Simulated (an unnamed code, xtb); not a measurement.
# Ranking isomers of C4H6ClF3O

4 gas-phase structures of C4H6ClF3O, from a drawn sample of its isomers (lower ones may exist). Each was relaxed with GFN2-xTB; where two conformers were screened, the lower at r2SCAN-D4/def2-SVP is listed:

A. `FC(F)(F)COCCCl`, a singlet
B. `COC[C@H](F)C(F)(F)Cl`, a singlet
C. `OCC[C@](F)(Cl)C(F)F`, a singlet
D. `CO[C@H](CCl)C(F)(F)F`, a singlet

Problem. Estimate their order in r2SCAN-D4/def2-SVP energy at these geometries, lowest first.

Solution. Calculated order at r2SCAN-D4/def2-SVP: D (0.0), A (0.1), C (4.0), B (14.3) kcal/mol. Less than 1 kcal/mol parts D and A, so the order within that pair means little.

Energies above the lowest of each column, in kcal/mol; the last columns are at B3LYP-D3(BJ)/def2-SVP geometries (a dash: not run or not comparable):

```csv
structure,GFN2-xTB,HF/STO-3G,r2SCAN-D4/def2-SVP,B3LYP-D3(BJ)/def2-SVP,CCSD(T)/def2-SVP + ΔMP2/def2-TZVPP
D,0.2,1.5,0.0,0.1,0.2
A,0.0,0.0,0.1,0.0,0.0
C,4.4,14.5,4.0,4.4,2.3
B,8.0,11.2,14.3,14.0,–
```

Every level run on A puts it lowest or level with the lowest. CCSD(T)/def2-SVP + ΔMP2/def2-TZVPP orders those it was run on as A (0.0), D (0.2), C (2.3) kcal/mol. Less than 1 kcal/mol parts A and D, so the order within that pair means little. Flexible structures stand in one conformer each, not always the lowest. Frequencies (GFN2-xTB) were run for A, C, D alone. ΔMP2 is the change of the MP2 energy from the smaller to the larger basis.

Over these structures GFN2-xTB departs from r2SCAN-D4/def2-SVP by 2.4 kcal/mol on average once a common shift is removed. The r2SCAN-D4/def2-SVP energy: about 2.5 s on a shared host (unnamed code).

Hardware for the timed runs behind this: 4 threads of Arm Neoverse V1. The machines were shared with other jobs. The unnamed code was a development build.
